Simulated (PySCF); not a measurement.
Constitutional and geometric isomers with formula C2H4Si. All species are isolated molecules in the gas phase. Strings in code marks are SMILES.

Quantity: electronic energy of isomers of C2H4Si relative to `C#C[SiH3]`, in eV.

A: `C1=C[SiH2]1`
B: `C=C=[SiH2]`
C: `C1=[SiH]C1`

Problem. Order them by electronic energy of isomers of C2H4Si relative to `C#C[SiH3]` (lowest first) at the level PBE-D3(BJ)/def2-TZVP // ωB97X-D3(BJ)/def2-TZVP (PySCF).

Solution. A (0.132 eV), B (0.65 eV), C (1.68 eV)
